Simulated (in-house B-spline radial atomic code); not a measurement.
Settings and results of a run for Bk⁷⁺. Level of theory: Dirac-Kohn-Sham B3LYP, spherical fractional occupations, Fermi nucleus of rms radius 5.81532 fm; calculated with a radial B-spline atomic code at the basis-set limit.

Command:
```bash
python run_scf.py task.json out
```
Settings (nuclear radius in fm, mass in u):
```
Z                97
configuration    [Rn] 5f4
hamiltonian      dirac
method           b3lyp
spin_polarised   False
nucleus          fermi
rms_radius       5.81532
atomic_mass      247.07031
speed_of_light   137.035999084
```

Output (hartree, bohr):
```
 radial grid: 67 intervals, B-splines of order 8, outer radius 24.9351 bohr

 iter        energy (Eh)    residual
    1      -32165.587926    1.99e+00
    2      -32180.499942    5.56e-01
    3      -32186.038910    1.47e-01
    4      -32186.383572    4.40e-02
    5      -32186.412233    1.56e-02
    6      -32186.417326    3.54e-03
    7      -32186.417570    8.17e-04
    8      -32186.417581    3.03e-05
    9      -32186.417581    1.06e-06
   10      -32186.417581    6.56e-08

 total energy                    -32186.41758
 kinetic                           40581.5314
 electron-nucleus                 -83804.6231
 Hartree                           11559.5859
 exact exchange                     -101.6482
 exchange-correlation               -421.2636

 first-order corrections (not in the total)
   Gaunt                            51.1462
   retardation                      -5.3611
   frequency dependence             -1.2917
   self-energy                      42.8845
   Uehling                         -11.6437
   Wichmann-Kroll                    0.6561
   recoil                            0.0395

 orbital      occ     eigenvalue          <r>       <r^2>       <1/r>     <1/r^3>       r_max    small
 1s1/2      2.000     -4850.0711    0.0126051 0.000224927      135.02           -    0.007361  1.44e-01
 2s1/2      2.000      -929.2410    0.0520266  0.00328177     34.5745           -     0.04471  3.44e-02
 2p1/2      2.000      -898.6521    0.0417788   0.0022306     34.5871           -     0.03139  3.46e-02
 2p3/2      4.000      -715.0076    0.0527086  0.00338867     24.2339     42889.8     0.04099  2.86e-02
 3s1/2      2.000      -242.1845     0.135765    0.021266     12.5041           -      0.1266  1.19e-02
 3p1/2      2.000      -228.0049      0.12708   0.0189791     12.4234           -      0.1167  1.19e-02
 3p3/2      4.000      -185.0245     0.146642   0.0250259     9.67924     10897.8      0.1356  1.01e-02
 3d3/2      4.000      -162.6032     0.126075   0.0186579     9.57916     1947.84      0.1039  9.98e-03
 3d5/2      6.000      -154.1699      0.13176   0.0202508     9.05724     1451.17      0.1088  9.55e-03
 4s1/2      2.000       -66.8655     0.293575   0.0974587     5.36624           -      0.2809  4.40e-03
 4p1/2      2.000       -60.3164     0.290883   0.0964695     5.26031           -      0.2762  4.31e-03
 4p3/2      4.000       -48.7756     0.328454    0.122563     4.32391     2966.91      0.3121  3.63e-03
 4d3/2      4.000       -38.3667     0.323078    0.120244     4.14817     503.903      0.2991  3.42e-03
 4d5/2      6.000       -36.2821     0.334048    0.128309     3.96446     364.705      0.3092  3.26e-03
 5s1/2      2.000       -18.3277     0.600499    0.403048     2.42338           -       0.575  1.49e-03
 5p1/2      2.000       -15.6443      0.61969    0.431051     2.31552           -       0.588  1.40e-03
 5p3/2      4.000       -12.7033     0.696405    0.543788     1.96739     751.264      0.6593  1.16e-03
 4f5/2      6.000       -22.5722     0.318552    0.118188     3.71576     92.9508      0.2597  2.91e-03
 4f7/2      8.000       -22.0060     0.323833    0.121983     3.64691     86.3776      0.2641  2.85e-03
 5d3/2      4.000        -8.7061     0.760938    0.655605     1.75947     109.962      0.7006  9.62e-04
 5d5/2      6.000        -8.2548     0.786178     0.69952     1.69006     78.5799      0.7229  9.09e-04
 6s1/2      2.000        -5.5226      1.24368     1.71811     1.08965           -       1.174  4.28e-04
 6p1/2      2.000        -4.6089      1.33804     1.99323     1.00296           -       1.251  3.72e-04
 6p3/2      4.000        -3.9708      1.50399     2.51377    0.868414     160.121       1.408  3.01e-04
 5f5/2      1.714        -3.7263      1.00819     1.18192     1.28325     12.4935       0.849  5.55e-04
 5f7/2      2.286        -3.6537      1.02553     1.22267     1.25916     11.4846      0.8628  5.38e-04
```

Time taken, with all properties: 4.9 s on 1 thread of Arm Neoverse N1, on a shared host.

For the Dirac Hamiltonian the kinetic term is c α·p + (β - 1)c².

Caution: exact exchange at fractional occupations of open shells leaves self-interaction of up to several eV.
